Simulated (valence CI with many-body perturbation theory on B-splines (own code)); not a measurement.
## Level structure of Fm LX

Level of theory: relativistic CI+MBPT: five valence electrons over a frozen Dirac-Fock core [Kr], a basis of 7 s, 7 p, 8 d, 6 f, 4 g, 1 h functions for each j, with the one-electron correlation potential Σ1 (screened to all orders), the two-electron term Σ2, the three-electron term Σ3, Breit, model QED; selected single and double excitations, second order for the rest, scaled by the run's own slope (own B-spline code, finite nucleus).

No measured spectrum was set against this ion. As an estimate, large intervals hold to a few tenths of a per cent, small ones and those within an open d or f shell to about a per cent. Among the levels kept, up to 340 cm⁻¹ of a level comes from second order outside the variational space, and about a tenth of that is noise between levels of different J, which matters for small intervals. The list stops below the first excitations out of the core. Only levels of the ground parity were solved; by the run's estimate the other parity begins above the list, which can be wrong where configurations are misplaced.

Levels 1 to 27 of 27, with energies above the lowest level, (4d3/2^4 4d5/2) J=5/2. "Leading %" is the weight of the configuration and term that name the level; weights of strongly mixed levels are sums over their largest components and can fall short, so below about 35 % the name and the second component can differ from the true leading terms, or belong to a minority configuration. In the jj column 3d3/2^4 stands for four electrons in 3d with j = 3/2. Lifetimes count E1, E2, E3, M1 and M2 decay at the calculated energies, and are blank where another channel may lead or the interval is too uncertain; long ones can be off by a factor of two.

| No. | Configuration | Term | J | E (cm⁻¹) | Leading % | Lifetime | Second component | Leading jj |
| --- | --- | --- | --- | --- | --- | --- | --- | --- |
| 1 | 4d⁵ | ²D | 5/2 | 0 | 28 |  | 22 % 4d⁵ ⁴P | 4d3/2^4 4d5/2 (99 %) |
| 2 | 4d⁵ | ⁶S | 5/2 | 646090 | 29 | 128 ns | 24 % 4d⁵ ⁴P | 4d3/2^3 4d5/2^2 (99 %) |
| 3 | 4d⁵ | ⁴G | 7/2 | 700010 | 29 | 291 ns | 26 % 4d⁵ ²F | 4d3/2^3 4d5/2^2 (100 %) |
| 4 | 4d⁵ | ⁴D | 3/2 | 709030 | 37 | 143 ns | 25 % 4d⁵ ⁴P | 4d3/2^3 4d5/2^2 (99 %) |
| 5 | 4d⁵ | ²H | 11/2 | 710910 | 47 |  | 28 % 4d⁵ ⁴G | 4d3/2^3 4d5/2^2 (100 %) |
| 6 | 4d⁵ | ²G | 9/2 | 735760 | 37 | 197 μs | 23 % 4d⁵ ⁴F | 4d3/2^3 4d5/2^2 (99 %) |
| 7 | 4d⁵ | ²D | 5/2 | 754730 | 41 | 10.6 μs | 22 % 4d⁵ ²F | 4d3/2^3 4d5/2^2 (99 %) |
| 8 | 4d⁵ | ²F | 7/2 | 773250 | 40 | 7.06 μs | 38 % 4d⁵ ²G | 4d3/2^3 4d5/2^2 (99 %) |
| 9 | 4d⁵ | ²S | 1/2 | 777800 | 37 | 51.3 μs | 32 % 4d⁵ ⁴P | 4d3/2^3 4d5/2^2 (98 %) |
| 10 | 4d⁵ | ²D | 3/2 | 864850 | 67 | 2.39 μs | 16 % 4d⁵ ⁴F | 4d3/2^3 4d5/2^2 (98 %) |
| 11 | 4d⁵ | ⁶S | 5/2 | 1339000 | 40 | 69.7 ns | 25 % 4d⁵ ⁴G | 4d3/2^2 4d5/2^3 (98 %) |
| 12 | 4d⁵ | ⁴D | 7/2 | 1384100 | 52 | 118 ns | 43 % 4d⁵ ⁴G | 4d3/2^2 4d5/2^3 (100 %) |
| 13 | 4d⁵ | ⁴G | 11/2 | 1390000 | 51 | 177 ns | 48 % 4d⁵ ²I | 4d3/2^2 4d5/2^3 (100 %) |
| 14 | 4d⁵ | ⁴G | 9/2 | 1397400 | 66 | 177 ns | 34 % 4d⁵ ²G | 4d3/2^2 4d5/2^3 (99 %) |
| 15 | 4d⁵ | ⁴D | 1/2 | 1418100 | 79 | 94.3 ns | 19 % 4d⁵ ²S | 4d3/2^2 4d5/2^3 (99 %) |
| 16 | 4d⁵ | ²I | 13/2 | 1418300 | 100 | 909 ns |  | 4d3/2^2 4d5/2^3 (100 %) |
| 17 | 4d⁵ | ⁴P | 3/2 | 1427500 | 54 | 75.8 ns | 36 % 4d⁵ ⁴F | 4d3/2^2 4d5/2^3 (99 %) |
| 18 | 4d⁵ | ²F | 5/2 | 1430900 | 42 | 130 ns | 34 % 4d⁵ ⁴D | 4d3/2^2 4d5/2^3 (99 %) |
| 19 | 4d⁵ | ²H | 9/2 | 1459900 | 52 | 122 ns | 47 % 4d⁵ ⁴F | 4d3/2^2 4d5/2^3 (100 %) |
| 20 | 4d⁵ | ²G | 7/2 | 1470000 | 61 | 371 ns | 36 % 4d⁵ ²F | 4d3/2^2 4d5/2^3 (100 %) |
| 21 | 4d⁵ | ²D | 3/2 | 1477000 | 81 | 286 ns | 18 % 4d⁵ ⁴D | 4d3/2^2 4d5/2^3 (98 %) |
| 22 | 4d⁵ | ⁴F | 5/2 | 1477300 | 66 | 109 ns | 26 % 4d⁵ ²D | 4d3/2^2 4d5/2^3 (99 %) |
| 23 | 4d⁵ | ⁴P | 1/2 | 1508100 | 51 | 161 ns | 45 % 4d⁵ ²P | 4d3/2^2 4d5/2^3 (97 %) |
| 24 | 4d⁵ | ²G | 7/2 | 1512100 | 49 | 232 ns | 31 % 4d⁵ ²F | 4d3/2^2 4d5/2^3 (99 %) |
| 25 | 4d⁵ | ²G | 9/2 | 1553100 | 81 | 431 ns | 9 % 4d⁵ ²H | 4d3/2^2 4d5/2^3 (99 %) |
| 26 | 4d⁵ | ²P | 3/2 | 1619100 | 74 | 414 ns | 23 % 4d⁵ ²D | 4d3/2^2 4d5/2^3 (99 %) |
| 27 | 4d⁵ | ²D | 5/2 | 1643700 | 83 | 277 ns | 9 % 4d⁵ ²F | 4d3/2^2 4d5/2^3 (98 %) |

The ionisation energy to 4d⁴ ³P0 of the next ion comes out as 3811.5 eV (NIST: 3810 ± 7 eV (theoretical)). All 27 levels together are meant to be complete up to 1704900 cm⁻¹.

Cost: the run behind this took 1.7 min of wall time on one thread of Intel Xeon Platinum 8488C (Sapphire Rapids). The host was shared, so the time is rough.
